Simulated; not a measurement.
Reaction (cleavage of the Si–Zn bond): `C=[CH][Zn][SiH3]` + `O[SiH2]CCl` → `[SiH3]O[SiH2]CCl` + `C=[CH][ZnH]`

Calculated with an electronic-structure code (gas phase, PBE0-D4/def2-TZVP geometries, no zero-point term in ΔE). CBS: MP2 limit from def2 TZ/QZ plus the TZ coupled-cluster correction, frozen cores. Functionals use def2-TZVPP. HSE06 is defined as in plane-wave codes. Scalar relativity is left out up to krypton. One conformer a species, not always the lowest.

CCSD(T)/CBS gives -76.6 kJ/mol.

(1) Another level gave -78.4 kJ/mol. Which?
A. ωB97M-V/def2-TZVPP
B. HF/def2-TZVPP
C. r2SCAN-D4/def2-TZVPP
D. HSE06/def2-TZVPP

Largest T1 diagnostic among the species: 0.015.

## Answers

(1) A. ωB97M-V -78.4, r2SCAN-D4 -72.6, HSE06 -57.9, HF/def2-TZVPP -98.4 kJ/mol.

The D4 term adds −8.6 kJ/mol with B3LYP and −4.9 kJ/mol with PBE0; it sums over pairs of atoms, weighted by their polarisabilities, and B3LYP, whose exchange is more repulsive, gets the larger term. From PBE to PBE0 (25 % exact exchange), in def2-TZVPP and without D4, ΔE moves by −8.3 kJ/mol.

CCSD(T)/CBS has its own doubt, a few kJ/mol, so smaller differences from it don't rank the levels.

B3LYP here is the variant with VWN-RPA as its local correlation; programs differ in this.

Wall-clock times of runs on species here (7 to 12 atoms): PBE0-D4/def2-TZVPP single point (4 runs), 2.9 to 4.6 s each; CCSD(T)/def2-TZVPP single point (2 runs), 1.7 to 4.4 min each. They ran on 2 to 4 threads of AMD EPYC 7R43 or Arm Neoverse V1. The hosts were shared, so the times are rough. The program was a development build.
